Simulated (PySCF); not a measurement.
Below is a simulated gas-phase C 1s photoelectron spectrum of `[BH3-][N+]#CCC(=O)N(C)C`.

Every computed line was given a Gaussian of 0.6 eV full width at half maximum and an area set by the number of equivalent atoms; the highest printed point is 100. Method: delta-SCF UKS SCAN, pcX-2 on the ionised atom, pcseg-1 elsewhere, spin-free X2C in PySCF.

binding energy (eV), intensity and a bar:
```
    291.8          0 
    291.9          1 
    292.0          2 #
    292.1          6 ##
    292.2         13 ####
    292.3         25 #######
    292.4         43 #############
    292.5         64 ###################
    292.6         84 #########################
    292.7         97 #############################
    292.8        100 ##############################
    292.9         91 ###########################
    293.0         74 ######################
    293.1         54 ################
    293.2         35 ##########
    293.3         20 ######
    293.4         10 ###
    293.5          5 #
    293.6          3 #
    293.7          5 #
    293.8          9 ###
    293.9         14 ####
    294.0         21 ######
    294.1         26 ########
    294.2         28 ########
    294.3         26 ########
    294.4         21 ######
    294.5         14 ####
    294.6          8 ##
    294.7          4 #
    294.8          2 
    294.9          1 
    295.0          0
```

Count the maxima, the lines and the sites behind this envelope.

The curve has 2 maxima (at 292.8 and 294.2 eV). Under it lie 4 lines from 4 inequivalent carbon sites. At this width some lines have no maximum of their own.

Decompose the envelope and assign each component. Numbering: `[BH3-:1][N+:2]#[C:3][CH2:4][C:5](=[O:6])[N:7]([CH3:8])[CH3:9]`.

| position (eV) | relative area | line | atoms | environment |
| --- | --- | --- | --- | --- |
| 292.66 | 2 | C 1s | C8/C9 | N-methyl carbon |
| 292.83 | 1 | C 1s | C3 | triply bonded carbon |
| 292.96 | 1 | C 1s | C4 | sp3 carbon next to a carbonyl |
| 294.20 | 1 | C 1s | C5 | amide carbonyl carbon |

The listed C 1s values span 1.54 eV, from C8/C9 (bonded to N and 3 H) to C5 (bonded to O (double bond), N and C). The widest gap between neighbouring values is 1.24 eV, between 292.96 and 294.20 eV. Summing the Pauling electronegativity differences to the bonded atoms, each weighted by its formal bond order, gives -0.56 for the lowest site and +2.27 for the highest; no listed site has a larger sum than the highest. The smallest sum, -0.70, belongs to C4, 0.30 eV above the lowest.

No satellites, vibrations or lifetime broadening are included. One atom of each set of topologically equivalent atoms was ionised and stands for the set; in this conformer not all members are related by symmetry, and their own values weren't computed. One conformer (not necessarily the lowest) at the PBE0-D3(BJ)/def2-SVP geometry, without solvent, vibrations or thermal averaging.

Shape of the structure used: `[BH3-:1][N+:2]#[C:3][CH2:4][C:5](=[O:6])[N:7]([CH3:8])[CH3:9]`: C3–C4–C5–O6 -122°, C4–C5–N7–C8 1°.

The PySCF run behind this (20 atoms in its input) took 2.5 min on one thread of Intel Xeon Platinum 8581C, with a peak memory of 0.83 GiB. The host was shared, so the time is rough.
